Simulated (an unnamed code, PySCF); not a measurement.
Reaction 2 R1 → P1 + P2, each structure at its B3LYP-D3(BJ)/def2-TZVP stationary point, reached from a drawn start (curvature not checked).
P1: F4OW (SMILES [O]=[W]([F])([F])([F])[F]), charge 0, multiplicity 1.
R1, F3OW (SMILES [O]=[W]([F])([F])[F]) (charge 0, multiplicity 2, Z-matrix in Å and degrees):
```
W
O 1 1.6987
F 1 1.8574 2 103.01
F 1 1.8574 2 103.00 3 141.43
F 1 1.8840 2 130.11 4 109.27
```
P2, F2OW (SMILES [O]=[W]([F])[F]) (charge 0, multiplicity 3):
```xyz
4

W      0.0698    -0.0004    -0.0006
O      1.7626    -0.0097    -0.0145
F     -0.9075     1.6206     0.0012
F     -0.9250    -1.6105     0.0139
```

P less R. No zero-point or thermal terms; singlets are restricted closed shells; open shells are unrestricted; no spin–orbit coupling. The spin states of the d-block species are the ones drawn and need not be the lowest.

Correlated levels freeze the cores.

Codes used: unnamed code; PySCF for the D3/D4 terms. No computed number here is a measurement. Elements past Kr take the def2 small-core potentials, without spin–orbit coupling.

Total energies in hartree:

```json
[
 {"structure": "P1", "PBE/def2-TZVPP": "-541.806859", "B3LYP-D3(BJ)/def2-TZVPP": "-542.219528", "CCSD(T)/def2-TZVPP": "-540.979629"},
 {"structure": "R1", "PBE/def2-TZVPP": "-441.918578", "B3LYP-D3(BJ)/def2-TZVPP": "-442.244123", "CCSD(T)/def2-TZVPP": "-441.151603"},
 {"structure": "P2", "PBE/def2-TZVPP": "-342.045765", "B3LYP-D3(BJ)/def2-TZVPP": "-342.283651", "CCSD(T)/def2-TZVPP": "-341.342264"}
]
```

Problem. Work out the reaction energy at each level in kcal/mol (1 hartree = 627.50947 kcal/mol), and say how far PBE/def2-TZVPP lies from CCSD(T)/def2-TZVPP.

Solution. 
- PBE/def2-TZVPP: (-541.806859) + (-342.045765) − 2 × (-441.918578) = -0.015468 hartree = -9.71 kcal/mol
- B3LYP-D3(BJ)/def2-TZVPP: (-542.219528) + (-342.283651) − 2 × (-442.244123) = -0.014933 hartree = -9.37 kcal/mol
- CCSD(T)/def2-TZVPP: (-540.979629) + (-341.342264) − 2 × (-441.151603) = -0.018687 hartree = -11.73 kcal/mol
PBE/def2-TZVPP less CCSD(T)/def2-TZVPP: 2.02 kcal/mol. CCSD(T)/def2-TZVPP is the level counted from, the highest shown, and no exact or measured value.
